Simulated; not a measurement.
`C[S][Hf]([OH])([F])[Cl]` + `[Cl][Au]` → `[OH][Hf]([F])([Cl])[Cl]` + `C[S][Au]`  (redistribution)

Gas-phase electronic energies from the program, PBE0-D4/def2-TZVP geometries. CCSD(T)/CBS adds triple-zeta CCSD(T) − MP2 to the extrapolated MP2 energy (def2 sets, frozen cores). DFT in def2-TZVPP. B3LYP here is the variant with VWN-RPA as its local correlation; programs differ in this. def2 core potentials past Kr. For Au, Hf outer-core shells are correlated without core-valence functions, which leaves a few kJ/mol of doubt a bond. Each species was taken in one conformer, which may not be the lowest.

```
             level  ΔE (kcal/mol)  difference from CCSD(T)/CBS
            PBE-D4          -25.1                         -0.8
         r2SCAN-D4          -25.7                         -1.4
           PBE0-D4          -23.2                          1.1
          B3LYP-D4          -23.8                          0.5
           ωB97X-V          -20.7                          3.6
           ωB97M-V          -20.9                          3.4
            B2PLYP          -24.8                         -0.5
               PBE          -25.2                         -0.9
            r2SCAN          -25.8                         -1.5
              PBE0          -23.4                          0.9
             B3LYP          -23.9                          0.4
     HF/def2-TZVPP          -16.7                          7.6
    MP2/def2-TZVPP          -27.4                         -3.1
SCS-MP2/def2-TZVPP          -25.8                         -1.5
   CCSD/def2-TZVPP          -23.0                          1.3
CCSD(T)/def2-TZVPP          -23.9                          0.4
     HF/def2-QZVPP          -16.7                          7.6
    MP2/def2-QZVPP          -27.7                         -3.4
SCS-MP2/def2-QZVPP          -26.0                         -1.7
      HF/CBS(def2)          -16.7                          7.6
     MP2/CBS(def2)          -27.8                         -3.5
    CCSD/CBS(def2)          -23.4                          0.9
       CCSD(T)/CBS          -24.3                            0
```

Largest T1 diagnostic among the species: 0.025, so the coupled-cluster value is less sure than usual.

From PBE to PBE0 (25 % exact exchange), in def2-TZVPP and without D4, ΔE moves by +1.9 kcal/mol. In def2-TZVPP, CCSD(T) changes the Hartree–Fock value by −7.2 kcal/mol (the triples alone add −0.9 kcal/mol) and MP2 changes it by −10.7 kcal/mol.

CCSD(T)/CBS has its own doubt, a few kJ/mol and more with outer-core shells, so smaller differences from it don't rank the levels.

Wall times of runs on species here (2 to 10 atoms): PBE0-D4/def2-TZVPP single point (4 runs), 0.81 to 4.7 s each on 2 threads, plus one NVIDIA H100 GPU for one of the runs; B3LYP-D4/def2-TZVPP single point (4 runs), 1.1 to 6.5 s each on 2 threads, plus one NVIDIA H100 GPU for one of the runs; CCSD(T)/def2-TZVPP single point (4 runs), 3 to 56 s each on 2 threads, plus one NVIDIA H100 GPU for 2 of the runs; wB97M-V/def2-TZVPP single point (4 runs), 3.1 to 16 s each on 2 threads, plus one NVIDIA H100 GPU for one of the runs; MP2/def2-QZVPP single point (2 runs), 3.3 to 17 s each on 2 threads, plus one NVIDIA H100 GPU for one of the runs; PBE0-D4/def2-TZVP vibrational analysis (3 runs), 8.5 s to 2.3 min each on 2 threads. The processor was AMD EPYC 7R13 (where recorded). Some hosts and some GPUs were shared, and the program was a development build.
